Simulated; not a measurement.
Reactions of CH$_{6}$BFOSi, SMILES `CB(F)[SiH2]O`.

Program: an electronic-structure code. Geometries: PBE0-D4/def2-TZVP. ΔE: electronic, gas phase. CCSD(T)/CBS is the MP2 limit (def2-TZVPP, def2-QZVPP) plus CCSD(T) − MP2 in def2-TZVPP, frozen cores. This one scheme is used for every species. Functionals use def2-TZVPP. Elements past krypton have def2 core potentials. For Ge, I, Se outer-core shells are correlated without core-valence functions, which leaves a few kJ/mol of doubt a bond. Scalar relativity is left out up to krypton. One conformer a species, not always the lowest.

```json
{"reaction": "`CB(F)[SiH2]O` + `[OH][GeH3]` → `O[SiH2][O][GeH3]` + `CBF`", "MP2/CBS(def2) (kJ/mol)": "-174", "PBE-D4 (kJ/mol)": "-140", "r2SCAN-D4 (kJ/mol)": "-160"}
{"reaction": "`CB(F)[SiH2]O` + CH₃OH → `COB(C)F` + `O[SiH3]`", "MP2/CBS(def2) (kJ/mol)": "-184", "PBE-D4 (kJ/mol)": "-163", "r2SCAN-D4 (kJ/mol)": "-179"}
{"reaction": "`CB(F)[SiH2]O` + `CN[SiH3]` → `CN([SiH3])[SiH2]O` + `CBF`", "MP2/CBS(def2) (kJ/mol)": "-122", "PBE-D4 (kJ/mol)": "-93", "r2SCAN-D4 (kJ/mol)": "-105"}
{"reaction": "`CB(F)[SiH2]O` + `F[SiH3]` → `CB(F)[SiH2]F` + `O[SiH3]`", "MP2/CBS(def2) (kJ/mol)": "-3", "PBE-D4 (kJ/mol)": "-4", "r2SCAN-D4 (kJ/mol)": "-4"}
{"reaction": "`CB(F)[SiH2]O` + HI → `CB(F)I` + `O[SiH3]`", "MP2/CBS(def2) (kJ/mol)": "-118", "PBE-D4 (kJ/mol)": "-93", "r2SCAN-D4 (kJ/mol)": "-102"}
{"reaction": "`CB(F)[SiH2]O` + `[SiH3]S` → `O[SiH2]S[SiH3]` + `CBF`", "MP2/CBS(def2) (kJ/mol)": "-125", "PBE-D4 (kJ/mol)": "-103", "r2SCAN-D4 (kJ/mol)": "-111"}
{"reaction": "`CB(F)[SiH2]O` + `C[SeH]` → `C[Se][SiH2]O` + `CBF`", "MP2/CBS(def2) (kJ/mol)": "-115", "PBE-D4 (kJ/mol)": "-92", "r2SCAN-D4 (kJ/mol)": "-99"}
{"reaction": "`CB(F)[SiH2]O` + `N[SiH2][SiH3]` → `O[SiH2]N[SiH2][SiH3]` + `CBF`", "MP2/CBS(def2) (kJ/mol)": "-125", "PBE-D4 (kJ/mol)": "-98", "r2SCAN-D4 (kJ/mol)": "-110"}
{"reaction": "`CB(F)[SiH2]O` + H₂S → `O[SiH2]S` + `CBF`", "MP2/CBS(def2) (kJ/mol)": "-116", "PBE-D4 (kJ/mol)": "-96", "r2SCAN-D4 (kJ/mol)": "-105"}
```

(1) Give the CCSD(T)/CBS values in the same order. (An estimate is asked.)

Largest T1 diagnostic: 0.013, for `CB(F)[SiH2]F`.

Results:

(1) The calculation gave: -166, -178, -112, -3, -103, -113, -103, -117, -105 kJ/mol.

Wall-clock times of runs on species here (2 to 14 atoms): PBE-D4/def2-TZVPP single point (21 runs), 0.2 to 7 s each on 2 to 4 threads, plus one NVIDIA H100 GPU for 2 of the runs; r2SCAN-D4/def2-TZVPP single point (21 runs), 0.45 to 12 s each on 2 to 4 threads, plus one NVIDIA H100 GPU for 2 of the runs; MP2/def2-QZVPP single point (13 runs), 4.3 to 39 s each on 2 to 4 threads, plus one NVIDIA H100 GPU for 2 of the runs; PBE0-D4/def2-TZVP vibrational analysis (14 runs), 2.9 s to 2.8 min each on 2 to 4 threads. They ran on various AMD EPYC, Arm Neoverse and Intel Xeon processors (where recorded). Some hosts and some GPUs were shared, so the times are rough. The program was a development build.
